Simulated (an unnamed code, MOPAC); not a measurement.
Molecule: GeH, charge 0, multiplicity 2. SMILES: [GeH]
Coordinates optimised at B3LYP-D3(BJ)/def2-TZVP (unnamed code):
```
Ge
H 1 1.6063
```
Charge 0, spin multiplicity 2.

Wanted: vertical electron affinity to the triplet, in eV. Conventions: six Cartesian d functions in 6-31G* and its kin unless marked 5d; spin-orbit terms left out; non-relativistic; UHF or UKS for open shells; each state is the SCF solution reached for its charge and spin. Ab initio and DFT rows: single points at B3LYP-D3(BJ) geometries (unnamed code). Semi-empirical rows: differences of heats of formation at the shared geometry for vertical values. Sets without +, aug- or the D of def2-TZVPD hold no diffuse functions, which anions need.

```csv
species,coefficient,"E at B3LYP/6-31G* (unnamed code), Eh","E at wB97M-V/def2-TZVPD (unnamed code), Eh","heat of formation at AM1 (MOPAC), kcal/mol"
"charge -1, triplet",-1,-2077.33536,-2077.44000,14.72
"charge 0, doublet",+1,-2077.29984,-2077.40938,77.09
```

 1 Eh = 27.2114 eV and 1 eV = 23.0605 kcal/mol.

Problem. Compute it at each level from the table.

Solution. 
- B3LYP/6-31G*: the sum of coefficient times E is 0.03552 Eh, or 0.967 eV. Result: 0.97 eV.
- wB97M-V/def2-TZVPD: the sum of coefficient times E is 0.03062 Eh, or 0.833 eV. Result: 0.83 eV.
- AM1: the sum of coefficient times heat of formation is 62.37 kcal/mol, or 2.70 eV.
